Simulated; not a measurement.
Reactions of ClGaH3NS, SMILES `[NH2][Ga]([SH])[Cl]`.

Program: an electronic-structure code. Geometries: PBE0-D4/def2-TZVP. ΔE: electronic, gas phase. CCSD(T)/CBS adds triple-zeta CCSD(T) − MP2 to the extrapolated MP2 energy (def2 sets, frozen cores). This one scheme is used for every species. Functionals use def2-TZVPP. def2 core potentials past Kr. For Br, Ga, Sn outer-core shells are correlated without core-valence functions, which leaves a few kJ/mol of doubt a bond. Scalar relativity is left out up to krypton. One conformer a species, not always the lowest.

```csv
reaction,CCSD(T)/CBS(def2) (kJ/mol)
`[NH2][Ga]([SH])[Cl]` + `[NH2][Sn][OH]` → `[NH2][Ga]([NH2])[SH]` + `[OH][Sn][Cl]`,-8
`[NH2][Ga]([SH])[Cl]` + `C[S][AlH2]` → `[SH][GaH][Cl]` + `NC[S][AlH2]`,118
`[NH2][Ga]([SH])[Cl]` + `C=CCBr` → `[NH2][Ga]([Cl])[Br]` + `C=CCS`,-34
`[NH2][Ga]([SH])[Cl]` + `C[SiH2]O` → `[OH][Ga]([SH])[Cl]` + `C[SiH2]N`,?
`[NH2][Ga]([SH])[Cl]` + `[CH3][Al]([SH])[Cl]` → `[NH2][Ga]([SH])[SH]` + `[CH3][Al]([Cl])[Cl]`,?
`[NH2][Ga]([SH])[Cl]` + `N[Si@H](Cl)[Si@@H](N)F` → `[NH2][Ga]([F])[SH]` + `N[Si@@H](Cl)[Si@@H](N)Cl`,69
```

Problem. Fill in the missing values. (Best estimate.)

Solution. Computed: `[NH2][Ga]([SH])[Cl]` + `C[SiH2]O` → `[OH][Ga]([SH])[Cl]` + `C[SiH2]N`: +31.0 kJ/mol; `[NH2][Ga]([SH])[Cl]` + `[CH3][Al]([SH])[Cl]` → `[NH2][Ga]([SH])[SH]` + `[CH3][Al]([Cl])[Cl]`: -16.2 kJ/mol.

Largest T1 diagnostic: 0.017, for `[NH2][Sn][OH]`.

Wall times of runs on species here (4 to 12 atoms): PBE0-D4/def2-TZVPP single point (19 runs), 0.75 to 5.5 s each on 2 to 4 threads, plus one NVIDIA H100 GPU for 2 of the runs; PBE0-D4/def2-TZVP vibrational analysis (15 runs), 16 s to 3.1 min each on 2 to 4 threads. They ran on various AMD EPYC, Arm Neoverse and Intel Xeon processors (where recorded). Some hosts and some GPUs were shared, and the program was a development build.
